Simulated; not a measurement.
Reaction (formal exchange of groups at a Y–N bond): `[NH2][Y]([NH2])[NH2]` + `C=C(C)Cl` → `[CH3][Y]([NH2])[NH2]` + `C=C(N)Cl`

Isolated molecules relaxed with PBE0-D4/def2-TZVP; ΔE leaves out vibrations. CCSD(T)/CBS adds triple-zeta CCSD(T) − MP2 to the extrapolated MP2 energy (def2 sets, frozen cores). DFT in def2-TZVPP. HSE06 is defined as in plane-wave codes. Elements past krypton have def2 core potentials. For Y outer-core shells are correlated without core-valence functions, which leaves a few kJ/mol of doubt a bond. One conformer a species, not always the lowest.

`[NH2][Y]([NH2])[NH2]`:

Cartesian coordinates in Å:
```
N -1.604 0.192 1.424
Y 0.001 -0.001 0.001
N -0.221 -1.301 -1.702
N 1.825 1.109 0.278
H -2.502 -0.276 1.398
H -1.616 0.769 2.257
H 0.459 -1.471 -2.434
H -1.027 -1.868 -1.936
H 2.643 1.101 -0.321
H 2.042 1.747 1.035
```

`C=C(C)Cl`:

Z-matrix (Å, degrees):
```
C
C 1 1.486
H 1 1.093 2 110.6
H 1 1.093 2 110.6 3 118.7
H 1 1.091 2 110.3 3 -120.6
Cl 2 1.739 1 113.8 3 -59.3
C 2 1.323 1 126.4 3 120.7
H 7 1.081 2 122.1 1 180.0
H 7 1.083 2 119.5 1 -0.0
```

`[CH3][Y]([NH2])[NH2]`:

Z-matrix (Å, degrees):
```
Y
N 1 2.144
N 1 2.144 2 120.8
C 1 2.378 2 119.6 3 178.6
H 1 2.862 2 16.6 3 179.5
H 1 2.862 2 137.5 3 0.2
H 2 1.014 1 127.8 3 0.5
H 3 1.013 1 127.8 2 -0.5
H 4 1.099 1 113.4 2 148.4
H 4 1.099 1 113.5 2 26.9
H 4 1.100 1 111.8 2 -92.5
```

`C=C(N)Cl`:

Z-matrix (Å, degrees):
```
C
C 1 1.330
H 1 1.078 2 121.1
H 1 1.083 2 120.1 3 -178.8
N 2 1.378 1 127.5 3 173.9
Cl 2 1.734 1 120.5 3 -2.4
H 5 1.007 2 115.0 1 148.5
H 5 1.008 2 114.1 1 15.3
```

```
   level  ΔE (eV)
  PBE-D4     1.28
HSE06-D4     1.29
 ωB97M-V     1.35
  B2PLYP     1.40
```

Q: What does CCSD(T)/CBS give? (Estimate.)

A: The calculation gave: +1.43 eV. The listed levels differ from it by -0.15, -0.14, -0.08, -0.03 eV.

Largest T1 diagnostic among the species: 0.012.

Leaving LDA and LC-ωPBE aside and taking each functional with its dispersion term where it has one, the values spread over 0.12 eV, from PBE-D4 to B2PLYP. LDA lies −0.05 eV from PBE without D4. At CCSD(T), def2-SVP lies +0.05 eV from the extrapolated value and def2-TZVPP −0.01 eV.

CCSD(T)/CBS has its own doubt, a few kJ/mol and more with outer-core shells, so smaller differences from it don't rank the levels.

Wall times of runs on species here (8 to 11 atoms): PBE-D4/def2-TZVPP single point (4 runs), 1.3 to 2.6 s each; LC-wPBE/def2-TZVPP single point (4 runs), 1.2 to 2.6 s each; CCSD(T)/def2-SVP single point (4 runs), 1.2 to 7.5 s each; wB97M-V/def2-TZVPP single point (4 runs), 5.5 to 13 s each; PBE0-D4/def2-TZVP relaxation (4 runs), 12 to 21 s each; CCSD(T)/def2-TZVPP single point (4 runs), 31 s to 2.9 min each. They ran on 2 to 4 threads of Arm Neoverse V1 or Arm Neoverse V2. The hosts were shared with other jobs. The program was a development build.
